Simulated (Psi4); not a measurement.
Here is a job for Psi4.
```
memory 2 GB

molecule {
0 2
  C     0.86122322   -1.13535914    0.29492985
  C     0.09798036   -0.11748608    0.03266726
  C    -1.35838595   -0.21495342   -0.31297309
  O     0.52682308    1.20205721    0.03648412
  H     1.86182228   -1.37808805    0.55590500
  H    -1.68024337   -1.25095872   -0.31237308
  H    -1.93910884    0.35134192    0.41227830
  H    -1.52511972    0.22173818   -1.29553065
  H     1.46315923    1.24630078    0.26010331
}

set basis 6-31g*
set reference uhf

energy('mp2')
print_variables()
```

**Question.** What does this run give for the total energy, number of basis functions, SCF-reference <S^2>, MP2 correlation energy?

**Answer.** 
| Quantity | Value |
|---|---|
| total energy | -191.8250 Eh |
| number of basis functions | 70 |
| SCF-reference <S^2> | 0.901 |
| MP2 correlation energy | -0.5430 Eh |

These values belong to the state on which the SCF converged, which isn't shown to be the lowest.
